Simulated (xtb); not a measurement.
xtb input (GFN-FF):

```bash
xtb mol.xyz --gfnff --opt tight --chrg 0 --uhf 0
```
mol.xyz:
```
6

Si     0.00714127     1.04995696     0.80957954
H     -0.41840924     1.86076314    -0.40814884
Si     0.01975272    -0.90056355    -0.58375403
H      0.97687736    -0.69981080    -1.70695297
H     -1.33626862    -1.10126450    -1.16589692
H      0.40128468    -2.15119550     0.11944169
```

Output:

```
-----------------------------------------------------------
     |                   =====================                   |
     |                           x T B                           |
     |                   =====================                   |
     |                         S. Grimme                         |
     |          Mulliken Center for Theoretical Chemistry        |
     |                    University of Bonn                     |
      -----------------------------------------------------------

   xtb is free software: you can redistribute it and/or modify it under
   the terms of the GNU Lesser General Public License as published by
   the Free Software Foundation, either version 3 of the License, or
   (at your option) any later version.

   xtb is distributed in the hope that it will be useful,
   but WITHOUT ANY WARRANTY; without even the implied warranty of
   MERCHANTABILITY or FITNESS FOR A PARTICULAR PURPOSE.  See the
   GNU Lesser General Public License for more details.

   Cite this work as:
   * C. Bannwarth, E. Caldeweyher, S. Ehlert, A. Hansen, P. Pracht,
     J. Seibert, S. Spicher, S. Grimme, WIREs Comput. Mol. Sci., 2020, 11,
     e01493. DOI: 10.1002/wcms.1493

   for GFN2-xTB:
   * C. Bannwarth, S. Ehlert and S. Grimme., J. Chem. Theory Comput., 2019,
     15, 1652-1671. DOI: 10.1021/acs.jctc.8b01176
   for GFN1-xTB:
   * S. Grimme, C. Bannwarth, P. Shushkov, J. Chem. Theory Comput., 2017,
     13, 1989-2009. DOI: 10.1021/acs.jctc.7b00118
   for GFN0-xTB:
   * P. Pracht, E. Caldeweyher, S. Ehlert, S. Grimme, ChemRxiv, 2019, preprint.
     DOI: 10.26434/chemrxiv.8326202.v1
   for GFN-FF:
   * S. Spicher and S. Grimme, Angew. Chem. Int. Ed., 2020, 59, 15665-15673.
     DOI: 10.1002/anie.202004239

   for ALPB and GBSA implicit solvation:
   * S. Ehlert, M. Stahn, S. Spicher, S. Grimme, J. Chem. Theory Comput.,
     2021, 17, 4250-4261. DOI: 10.1021/acs.jctc.1c00471

   for ddCOSMO and CPCM-X implicit solvation:
   * M. Stahn, S. Ehlert, S. Grimme, J. Phys. Chem. A,
     2023, XX, XXXX-XXXX. DOI: 10.1021/acs.jpca.3c04382

   for DFT-D4:
   * E. Caldeweyher, C. Bannwarth and S. Grimme, J. Chem. Phys., 2017,
     147, 034112. DOI: 10.1063/1.4993215
   * E. Caldeweyher, S. Ehlert, A. Hansen, H. Neugebauer, S. Spicher,
     C. Bannwarth and S. Grimme, J. Chem. Phys., 2019, 150, 154122.
     DOI: 10.1063/1.5090222
   * E. Caldeweyher, J.-M. Mewes, S. Ehlert and S. Grimme, Phys. Chem. Chem. Phys.
     2020, 22, 8499-8512. DOI: 10.1039/D0CP00502A

   for sTDA-xTB:
   * S. Grimme and C. Bannwarth, J. Chem. Phys., 2016, 145, 054103.
     DOI: 10.1063/1.4959605

   in the mass-spec context:
   * V. Asgeirsson, C. Bauer and S. Grimme, Chem. Sci., 2017, 8, 4879.
[...]
 total RMSD          :         0.2606246 a0        0.1379 Å
 total power (kW/mol):        -2.6558995 (step)********** (real)
------------------------------------------------------------------------

 ANCopt (total)                0 d,  0 h,  0 min,  0.001 sec
 optimizer setup                ...        0 min,  0.000 sec (  6.493%)
 model hessian                  ...        0 min,  0.000 sec ( 10.579%)
 ANC generation                 ...        0 min,  0.000 sec ( 10.680%)
 coordinate transformation      ...        0 min,  0.000 sec (  1.893%)
 single point calculation       ...        0 min,  0.000 sec ( 18.628%)
 optimization log               ...        0 min,  0.000 sec ( 14.414%)
 hessian update                 ...        0 min,  0.000 sec (  1.390%)
 rational function              ...        0 min,  0.000 sec ( 18.435%)

================
 final structure:
================
6
 xtb: 6.7.1 (edcfbbe)
Si          -0.00558733884415        1.07103747234872        0.77080300144014
H           -0.40391797116458        1.94088026802295       -0.28674970502032
Si           0.00869040612087       -0.79573074852424       -0.55326408506570
H            0.89551940310103       -0.86187953092815       -1.70442826160266
H           -1.21469005878773       -1.22811296481102       -1.21084004852544
H            0.37036372957456       -2.06830874610826        0.04874756877397

 Bond Distances (Angstroems)
 ---------------------------
Si1-H2=1.4261        Si1-Si3=2.2887       H2-Si1=1.4261        Si3-Si1=2.2887       Si3-H4=1.4547        Si3-H5=1.4547
Si3-H6=1.4535        H4-Si3=1.4547        H5-Si3=1.4547        H6-Si3=1.4535
 Si H  Rav=1.4472 sigma=0.0122  Rmin=1.4261  Rmax=1.4547     4
 Si Si Rav=2.2887 sigma=0.0000  Rmin=2.2887  Rmax=2.2887     1

 selected bond angles (degree)
 --------------------
Si3-Si1-H2= 94.03              H4-Si3-Si1=119.92              H5-Si3-Si1=119.92              H5-Si3-H4= 98.13
H6-Si3-Si1=118.43              H6-Si3-H4= 97.83               H6-Si3-H5= 97.83

 selected dihedral angles (degree)
 ---------------------------------
H4-Si3-Si1-H2= 60.64          H5-Si3-Si1-H2=299.36          H6-Si3-Si1-H2=180.00
           -------------------------------------------------
          |                Final Singlepoint                |
           -------------------------------------------------
         :::::::::::::::::::::::::::::::::::::::::::::::::::::
         ::                     SUMMARY                     ::
         :::::::::::::::::::::::::::::::::::::::::::::::::::::
         :: total energy              -0.516193803307 Eh    ::
         :: gradient norm              0.000235333515 Eh/a0 ::
         ::.................................................::
         :: bond energy               -0.542614290437 Eh    ::
         :: angle energy               0.009474020872 Eh    ::
         :: torsion energy             0.000016016969 Eh    ::
         :: repulsion energy           0.019248748563 Eh    ::
         :: electrostat energy        -0.000071012891 Eh    ::
         :: dispersion energy         -0.002246622132 Eh    ::
         :: HB energy                  0.000000000000 Eh    ::
         :: XB energy                  0.000000000000 Eh    ::
         :: bonded atm energy         -0.000000664251 Eh    ::
         :: external energy            0.000000000000 Eh    ::
         :: add. restraining           0.000000000000 Eh    ::
         :: total charge              -0.000000000000 e     ::
         :::::::::::::::::::::::::::::::::::::::::::::::::::::

           -------------------------------------------------
          |                Property Printout                |
           -------------------------------------------------

molecular dipole:
                 x           y           z       tot (Debye)
 q only:       -0.004      -0.023      -0.035       0.108
           -------------------------------------------------
          |                Geometry Summary                 |
           -------------------------------------------------

      molecular mass/u    :       60.2027604
   center of mass at/Å    :       -0.0044578       0.0913097       0.0486918
  moments of inertia/u·Å² :        0.6813506E+01   0.8772987E+02   0.8967428E+02
rotational constants/cm⁻¹ :        0.2474150E+01   0.1921538E+00   0.1879874E+00

 * 5 selected distances

     #   Z          #   Z                                           value/Å
     1  14 Si       2   1 H                                       1.4260827 (min)
     1  14 Si       3  14 Si                                      2.2887075 (max)
     3  14 Si       4   1 H                                       1.4546548
     3  14 Si       5   1 H                                       1.4546548
     3  14 Si       6   1 H                                       1.4535064

 * 2 distinct bonds (by element types)

   Z      Z             #   av. dist./Å        max./Å        min./Å
   1 H   14 Si          4     1.4472247     1.4546548     1.4260827
  14 Si  14 Si          1     2.2887075     2.2887075     2.2887075

optimized geometry written to: xtbopt.xyz

           -------------------------------------------------
          | TOTAL ENERGY               -0.516193803307 Eh   |
          | GRADIENT NORM               0.000235333515 Eh/α |
           -------------------------------------------------
########################################################################
Note: The following floating-point exceptions are signalling: IEEE_UNDERFLOW_FLAG IEEE_DENORMAL
normal termination of xtb
[WARNING] Runtime exception occurred
-1- gfnff_setup: Could not read topology file.
########################################################################

------------------------------------------------------------------------
------------------------------------------------------------------------
 total:
 SCF:
 ANC optimizer:
```
